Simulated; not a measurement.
The numbers below are computed, except where a source is named.
All-electron atom: Am I in [Rn] 5f6.25 6d0.75 7s2 (fractional occupations, a model configuration).

Level of theory: Dirac Kohn-Sham, BLYP, spin-unpolarised, spherical densities, finite nucleus; open shells are shared between the two j in proportion to 2j + 1; Fermi nuclear charge, rms radius 5.9048 fm (a radial shooting solver on a logarithmic mesh with Libxc functionals).

Energy parts (hartree):
| part | energy |
|---|---|
| total | -30497.3337 |
| kinetic | 37963.0619 |
| electron-nucleus | -79268.8997 |
| Hartree | 11317.8199 |
| exchange-correlation | -509.3158 |

Orbitals (lengths in bohr, moments of r in powers of bohr; <r^-3> diverges for s and p1/2; r(90%) holds 90 % of the orbital's charge):
orbital,occ.,eigenvalue (hartree),r(90%),<r^-3>
1s1/2,2,-4596.978,0.0242,-
2s1/2,2,-869.2637,0.0853,-
2p1/2,2,-840.2447,0.0737,-
2p3/2,4,-675.0519,0.0878,39740
3s1/2,2,-221.7465,0.207,-
3p1/2,2,-208.2765,0.199,-
3p3/2,4,-169.8954,0.226,9996
3d3/2,4,-148.3863,0.201,1785
3d5/2,6,-140.7395,0.209,1347
4s1/2,2,-57.59139,0.435,-
4p1/2,2,-51.41209,0.437,-
4p3/2,4,-41.24281,0.489,2685
4d3/2,4,-31.36670,0.495,453.0
4d5/2,6,-29.51599,0.510,332.3
4f5/2,6,-16.51549,0.512,83.73
4f7/2,8,-16.01988,0.519,78.02
5s1/2,2,-13.00952,0.884,-
5p1/2,2,-10.54117,0.923,-
5p3/2,4,-8.03516,1.04,658.7
5d3/2,4,-4.40144,1.17,93.33
5d5/2,6,-4.02741,1.22,67.37
5f5/2,2.67857,-0.19984,2.08,8.041
5f7/2,3.57143,-0.15496,2.17,7.222
6s1/2,2,-1.93265,1.96,-
6p1/2,2,-1.20809,2.22,-
6p3/2,4,-0.80572,2.61,99.32
6d3/2,0.3,-0.07671,5.12,5.075
6d5/2,0.45,-0.05780,5.67,3.210
7s1/2,2,-0.15468,5.81,-

The highest occupied level is 6d5/2 at -1.573 eV. The electron density at the nucleus is 7.885e+06 e/bohr^3. Summed over all electrons, <r^2> = 99.69 bohr^2, which gives a Langevin (diamagnetic) susceptibility term of -79 x 10^-6 cm^3/mol.

Time and hardware: the run behind this needed 0.2 s of wall time on one thread (processor not recorded).
